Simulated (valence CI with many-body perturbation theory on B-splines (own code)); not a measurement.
Values are calculated unless marked as measured or tabulated.
**Ra⁸³⁺: what the settings do**

Level of theory: relativistic CI+MBPT: three valence electrons over a frozen Dirac-Fock core [He], a basis of 6 s, 6 p, 5 d, 3 f, 1 g functions for each j, with the one-electron correlation potential Σ1, the two-electron term Σ2, the three-electron term Σ3, Breit, model QED; selected CI, second order for the rest, scaled by the run's own slope (own B-spline code, finite nucleus).

No measured spectrum was set against this ion. As an estimate, large intervals hold to a few tenths of a per cent, small ones and those within an open d or f shell to about a per cent.

The reference run has the lowest level (2s^2 2p1/2) J=1/2 and an ionisation energy of 28358.7 eV. Its largest variational space holds 3185 state functions.

Levels are named by their leading jj configuration (3d3/2^4 stands for four electrons in 3d with j = 3/2), which in mixed levels can hold well under half, so a name can repeat and another be missing. Letters in brackets count levels of one name in rising energy.

Changed runs:
A. lowest core n in screening and Σ2 1 → 4
B. logarithmic knot step 0.27 → 0.33; orbitals per symmetry with explicit Σ2 and valence Breit (the others get mean screening factors) 5 → 7
C. factor on the speed of light 1 → 10; QED terms on → off
D. scale of Σ1 1 → 0 (bad on purpose)

Excitation energies of the reference run in × 10³ cm⁻¹, and shifts in cm⁻¹:

| Level | Reference | B | C | D |
| --- | --- | --- | --- | --- |
| (2s 2p1/2^2) J=1/2 | 3002.1 | +76 | -1712518 | +3885 |
| (2s^2 2p3/2) J=3/2 | 26554 | +96 | -26359961 | -3030 |
| (2s 2p1/2 2p3/2) J=3/2 [a] | 28688 | +310 | -27319720 | +805 |
| (2s 2p1/2 2p3/2) J=5/2 | 29036 | +446 | -27566053 | +812 |
| (2s 2p1/2 2p3/2) J=1/2 | 29818 | +284 |  | +810 |
| (2s 2p1/2 2p3/2) J=3/2 [b] | 29822 | +335 | -27472652 | +807 |
| (2p1/2^2 2p3/2) J=3/2 | 32897 | +241 |  | +4614 |
| (2s 2p3/2^2) J=5/2 | 55387 | +435 | -53020140 | -2297 |
| (2s 2p3/2^2) J=1/2 | 56515 | +166 | -53432839 | -2309 |
| (2s 2p3/2^2) J=3/2 | 56520 | +346 | -53391743 | -2300 |
| (2p1/2 2p3/2^2) J=3/2 | 58926 | +471 |  | +1613 |
| (2p1/2 2p3/2^2) J=5/2 | 59098 | +590 | -54468988 | +1615 |
| Ionisation energy (eV) | 28358.7 | +0.026 | -3801.6 | -0.7 |

A blank means that the level has no clear partner in that run.

Run A: It gave no result: the setting left no core shell for the response of the core. The program said: "need at least one array to concatenate".

Time and hardware: 5 timed runs behind this (1 unconverged or failed) lasted 2.6 to 6.1 s of wall time each (median 3.5 s), on one thread of Intel Xeon 6975P-C (Granite Rapids). The hosts were shared, so the times are rough.
